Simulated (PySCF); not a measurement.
PySCF 2.14 output of an unrestricted r2SCAN calculation on a single atom or ion in aug-cc-pVTZ-PP with ECP60MDF, with a scalar-relativistic core potential:

```
SCF conv_tol = 1e-09
number electrons alpha = 14  beta = 9
    J. W. Furness, A. D. Kaplan, J. Ning, J. P. Perdew, and J. Sun.,  J. Phys. Chem. Lett. 11, 8208-8215 (2020)
    J. W. Furness, A. D. Kaplan, J. Ning, J. P. Perdew, and J. Sun.,  J. Phys. Chem. Lett. 11, 9248-9248 (2020)
    J. W. Furness, A. D. Kaplan, J. Ning, J. P. Perdew, and J. Sun.,  J. Phys. Chem. Lett. 11, 8208-8215 (2020)
    J. W. Furness, A. D. Kaplan, J. Ning, J. P. Perdew, and J. Sun.,  J. Phys. Chem. Lett. 11, 9248-9248 (2020)
cycle= 1 E= -236.862182268947  delta_E= -0.00539  |g|= 0.00586  |ddm|= 0.363
cycle= 2 E= -236.862209592126  delta_E= -2.73e-05  |g|= 0.0036  |ddm|= 0.026
cycle= 3 E= -236.862213952649  delta_E= -4.36e-06  |g|= 0.000345  |ddm|= 0.0078
cycle= 4 E= -236.862214016421  delta_E= -6.38e-08  |g|= 4.5e-05  |ddm|= 0.00109
cycle= 5 E= -236.862214018472  delta_E= -2.05e-09  |g|= 4.04e-06  |ddm|= 0.000175
cycle= 6 E= -236.862214018492  delta_E= -1.98e-11  |g|= 1.16e-07  |ddm|= 2.74e-05
converged SCF energy = -236.862214018492  <S^2> = 8.7540457  2S+1 = 6.0013484
```

The run itself started from symmetry-adapted Hartree-Fock orbitals and held the occupation by maximum overlap, on a logarithmic radial grid, so the iterations belong to that start.

Q: Which element, charge and spin multiplicity is this?

A: Po⁺ (polonium, charge +1), multiplicity 6; the state was [Xe] 4f14 5d10 6s1 6p3 6d1, high-spin 6D determinant (an excited configuration).

Energies and moments cover only the electrons outside the core potential. Spin-orbit coupling is strong in this species (close to jj coupling), so the high-spin LS determinant is a model state, not a physical level. The outer electron is Rydberg-like, and this basis confines it to a smaller radius and binds it less than a complete one would.
